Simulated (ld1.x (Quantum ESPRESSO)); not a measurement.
# Logarithmic derivatives: P, TM

ld1.x (Quantum ESPRESSO) 7.5 input, shortened:

```
&input
   title='P', zed=15., rel=0, dft='PZ', iswitch=3,
   config='[Ne] 3s2 3p3 3d-2'
 /
 &inputp
   pseudotype=2, tm=.true., lloc=0,
   nlcc=.false.
 /
3
2P  2  1   6.00   0.00  0.70  0.70  0.0
3D  3  2  -2.00   0.45  0.65  0.65  0.0
2S  1  0   2.00   0.00  0.50  0.50  0.0
 &test
   configts(1)='2s2 2p6 3s2 3p3'
 /
```

Occupied shells without a wave of their own: 3p, 3s. They enter only through the test configuration that unscreens the potential.

The phase is arctan(r·u′/u) with u = r·R(r), unwrapped; energies in Ry, scanned from -15 to 5 Ry. A pole is an energy at which the radial function vanishes at the test radius. The pseudo phase is shifted by a multiple of π to meet the all-electron one at the reference energy, and phase errors are pseudo minus all-electron; the curves can meet again beyond the range given. Levels narrower than the energy grid can be missing from the lists of poles.

For each channel, where are the poles, and over which energies does the pseudopotential scatter like the atom?

| channel | radius (bohr) | reference energy (Ry) | poles, all-electron | poles, pseudo | unbroken range about the reference energy with phases within 0.05 rad | phase error 1 Ry above the reference energy (rad) |
| --- | --- | --- | --- | --- | --- | --- |
| s | 0.80 | -12.66 | -7.69 | -7.71 | the whole range | -0.000 |
| p | 0.80 | -9.15 | -5.49 | -5.47 | the whole range | +0.000 |
| d | 0.80 | 0.45 | none | none | the whole range | -0.000 |

Phases in the d channel:

```tsv
E (Ry)	all-electron	pseudo
-15.00	1.270	1.270
-14.52	1.266	1.266
-14.04	1.261	1.261
-13.56	1.257	1.257
-13.08	1.253	1.253
-12.60	1.248	1.248
-12.12	1.243	1.243
-11.64	1.238	1.238
-11.16	1.233	1.233
-10.68	1.227	1.227
-10.20	1.222	1.222
-9.72	1.216	1.216
-9.24	1.209	1.209
-8.76	1.203	1.203
-8.28	1.196	1.196
-7.80	1.188	1.188
-7.32	1.181	1.181
-6.84	1.173	1.173
-6.36	1.164	1.164
-5.88	1.155	1.155
-5.40	1.145	1.145
-4.92	1.135	1.135
-4.44	1.124	1.124
-3.96	1.112	1.112
-3.48	1.100	1.100
-3.00	1.087	1.087
-2.52	1.072	1.072
-2.04	1.057	1.057
-1.56	1.040	1.040
-1.08	1.022	1.022
-0.60	1.003	1.003
-0.12	0.982	0.982
0.36	0.959	0.959
0.84	0.933	0.933
1.32	0.905	0.905
1.80	0.875	0.875
2.28	0.841	0.841
2.76	0.803	0.803
3.24	0.761	0.761
3.72	0.714	0.714
4.20	0.662	0.662
4.68	0.603	0.603
```

Run time: the run behind this took 0.94 s (wall time) on one thread (processor not recorded).
